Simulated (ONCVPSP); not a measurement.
**Pa (Z = 91): variants of one ONCV potential**

Base potential:

* Element: protactinium (Pa)
* Generator: ONCVPSP 4.0.1
* Type: optimised norm-conserving Vanderbilt (ONCV)
* Functional: PBEsol
* Relativity: scalar-relativistic
* Frozen core: [Xe] 4f14 5d10
* Valence charge: 13
* Reference configuration: 5f2 6s2 6p6 6d1 7s1.5 (charge +0.5)
* Partial waves: 6s+7s: rc 2.50 bohr, ncon 4, nbas 8, qcut 4.5 1/bohr, 3 projectors, debl 1.8 Ha; 6p: rc 2.20 bohr, ncon 4, nbas 7, qcut 3.4 1/bohr, 1 projector; 6d: rc 4.00 bohr, ncon 4, nbas 9, qcut 3.3 1/bohr, 2 projectors, debl 3.1 Ha; 5f: rc 1.95 bohr, ncon 4, nbas 8, qcut 8.6 1/bohr, 2 projectors, debl 3.6 Ha
* Local potential: polynomial inside 1.55 bohr (lpopt 5, dvloc0 2 Ha)
* Core correction: Teter function, fcfact 2.75, rcfact 1.05

Cutoffs, loose and tight: the cutoffs (Ha) at which the residual kinetic energy of the hardest occupied pseudo-wave falls to 1 and 0.1 mHa per electron. They do not see the model core or the augmentation charge, which bear on the density cutoff. Test errors are all-electron minus pseudo excitation energies from the reference, over the configurations 5f2 6s2 6p6 6d1 7s2; 5f2 6s2 6p6 6d1 7s1; 5f2 6s2 6p6 6d1 7s0; 5f2 6s2 6p6 6d2 7s1. A dash means not determined; rows that change the core or the reference have their own tests.

A true bound ghost makes a file unfit for plane-wave use even where its test errors are small: the radial tests pick states by their node count and pass the ghost by.

```json
{"change": "base", "outcome": "generated", "cutoff, loose": "29 Ha", "cutoff, tight": "33 Ha", "bound ghosts": "none", "GHOST(+) flags above zero": "s, d", "largest test error (meV)": "-15"}
{"change": "core correction none", "outcome": "generated", "cutoff, loose": "29 Ha", "cutoff, tight": "33 Ha", "bound ghosts": "none", "GHOST(+) flags above zero": "s, d", "largest test error (meV)": "-14"}
{"change": "s: debl 0.5", "outcome": "generated", "cutoff, loose": "29 Ha", "cutoff, tight": "33 Ha", "bound ghosts": "none", "GHOST(+) flags above zero": "s, d", "largest test error (meV)": "-15"}
{"change": "s: qcut 5.3", "outcome": "generated", "cutoff, loose": "29 Ha", "cutoff, tight": "33 Ha", "bound ghosts": "none", "GHOST(+) flags above zero": "s, d", "largest test error (meV)": "-14"}
```

**Question.** What comes out with this change to the base: local potential polynomial inside 1.55 bohr (lpopt 5, dvloc0 -3 Ha)?

**Answer.** outcome: generated; cutoff, loose: 29 Ha; cutoff, tight: 33 Ha; bound ghosts: p, s; GHOST(+) flags above zero: d; largest test error (meV): -18.

**Question.** What comes out with this change to the base: d: ncon 3, nbas 8?

**Answer.** outcome: generated; cutoff, loose: 29 Ha; cutoff, tight: 33 Ha; bound ghosts: none; GHOST(+) flags above zero: s, d; largest test error (meV): -21.

**Question.** What comes out with this change to the base: all radii but the core radius scaled by about 0.95 (s 2.38, p 2.08, d 3.80, f 1.86 bohr); local potential polynomial inside 1.48 bohr (lpopt 5, dvloc0 2 Ha)?

**Answer.** outcome: generated; cutoff, loose: 31 Ha; cutoff, tight: 34 Ha; bound ghosts: none; GHOST(+) flags above zero: s, p, d; largest test error (meV): -12.

Timing: 7 timed runs behind this took 6.7 to 6.9 s of wall time each (median 6.8 s), on one thread (processor not recorded).
